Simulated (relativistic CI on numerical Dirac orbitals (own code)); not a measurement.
# Crystal-field levels of Sg³⁺, 6d3

Calculated by Dirac-Coulomb-Breit CI, separate exchange-only KLI orbitals for each configuration, QED by a radiative potential, valence Slater integrals scaled by 0.65, one configuration in a parametric crystal field (own radial code).

Field parameters in Wybourne normalisation: Oh B⁴₀ = 21Dq, B⁴₄ = √(5/14) B⁴₀. The field is a parameter set, without covalency.

S is read from ⟨S²⟩ = S(S + 1).

Site symmetry Oh; labels are those of the double group. Computed levels in cm⁻¹ above the lowest, in rising order:

```tsv
Δ (size of 10Dq)	Lowest	No. 2	No. 3	No. 4	No. 5	No. 6	No. 7	No. 8
7850	Γ8	7359 Γ8	10444 Γ8	10554 Γ7	11448 Γ6	13250 Γ8	13325 Γ8	14735 Γ7
14100	Γ8	7833 Γ8	10466 Γ8	11586 Γ6	14534 Γ7	16897 Γ8	17309 Γ8	18221 Γ7
20400	Γ8	8108 Γ8	10519 Γ8	11533 Γ6	16903 Γ7	20144 Γ8	22147 Γ7	22545 Γ8
26650	Γ8	8267 Γ8	10562 Γ8	11459 Γ6	17456 Γ7	20817 Γ8	27499 Γ7	28161 Γ8
32900	Γ8	8367 Γ8	10596 Γ8	11390 Γ6	17592 Γ7	20932 Γ8	33296 Γ7	33991 Γ8
39200	Γ8	8433 Γ8	10621 Γ8	11331 Γ6	17625 Γ7	20952 Γ8	39308 Γ7	39999 Γ8
```

Ground-state S against |10Dq| in cm⁻¹: 7850: 1.28, 14100: 1.31, 20400: 1.34, 26650: 1.36, 32900: 1.37, 39200: 1.38.

No abrupt spin change occurs in this range.
